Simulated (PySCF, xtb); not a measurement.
Al(H)3(AsH3) (AlAsH₆), SMILES [AlH3].[AsH3] (of its parts, which are bonded in the computed structure), neutral, multiplicity 1.

Harmonic wavenumbers (cm⁻¹) from GFN2-xTB (xtb) at its own minimum, in rising order: 138, 180, 197, 204, 352, 375, 709, 745, 760, 968, 986, 1002, 1665, 1672, 1674, 1860, 1935, 1958.

**Question.** What does PBE0-D3(BJ)/def2-TZVP (PySCF 2.14.0) give at its own minimum? (The exact figures need the calculation; the answer reports its results.)

**Answer.** 113, 198, 198, 206, 469, 469, 689, 756, 756, 905, 1010, 1010, 1877, 1877, 1882, 2281, 2299, 2299. Paired by order, the mean absolute difference is 119 cm⁻¹ and the zero-point energies are 24.8 and 27.6 kcal/mol.
